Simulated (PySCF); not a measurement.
These compounds are isomers of formula C5H9N3Si.

A. SMILES C1=CC([SiH2]NC)=NC=N1
B. `CN[SiH2]c1ncccn1`
C. SMILES c1cncc([SiH2]NC)n1
D. `[SiH3]n1nncc1C1CC1`
E. SMILES CN[SiH2]c1cccnn1

Spectrum 1. 13C{1H} NMR (computed): δ 182.7 (C), 161.1 (CH), 125.5 (CH), 31.3 (CH3).

Spectrum 2. 13C{1H} NMR (computed): δ 155.1 (C), 129.6 (CH), 15.7 (CH2), 10.1 (CH).

Spectrum 3. 13C{1H} NMR (computed): δ 178.9 (C), 164.1 (CH), 161.4 (CH), 131.9 (CH), 31.9 (CH3).

Spectrum 4. 13C{1H} NMR (computed): δ 165.0 (C), 157.8 (CH), 150.6 (CH), 150.4 (CH), 32.8 (CH3).

Spectrum 5. 13C{1H} NMR (computed): δ 169.6 (C), 155.0 (CH), 136.9 (CH), 128.0 (CH), 32.0 (CH3).

Single conformer, equivalent nuclei averaged, non-relativistic Hamiltonian, no solvent model. Coordinates at the GFN2-xTB level; NMR shieldings at PBE0/pcSseg-1/GIAO; PySCF.

δ = σ(ref) − σ, references computed at the same level: TMS for 13C. Shifts are as computed. Against solution values, carbons near 30 ppm lie about +3 ppm off and those near 130 ppm about +5 ppm. Of 1309 compounds with measured shifts, 239 miss one by over three times the rms of a fit or turn the order of signals round; such compounds aren't used in these exercises.

Q: Which spectrum belongs to which compound?

A: 1–B, 2–D, 3–A, 4–C, 5–E.

- Spectrum 1 (B): 4 13C signals; δC 161.1 is an aromatic CH next to a ring nitrogen; δC 31.3 is a methyl carbon bonded to N.
- Spectrum 2 (D): 4 13C signals; δC 15.7 is a three-membered-ring carbon; δC 10.1 is a three-membered-ring carbon.
- Spectrum 3 (A): 5 13C signals; δC 161.4 is an aromatic CH next to a ring nitrogen; δC 131.9 is an aromatic CH.
- Spectrum 4 (C): 5 13C signals; δC 157.8 is an aromatic CH next to a ring nitrogen; δC 150.6 is an aromatic CH next to a ring nitrogen.
- Spectrum 5 (E): 5 13C signals; δC 155.0 is an aromatic CH next to a ring nitrogen; δC 136.9 is an aromatic CH.

Time and hardware: 5 timed runs behind this (PBE0/pcSseg-1 NMR shielding; inputs of 18 atoms) took 41 s to 2.7 min of wall time each (median 69 s), on one thread of Arm Neoverse N1 or Arm Neoverse V1 (where recorded). Some hosts were shared with other jobs, which can slow a run.
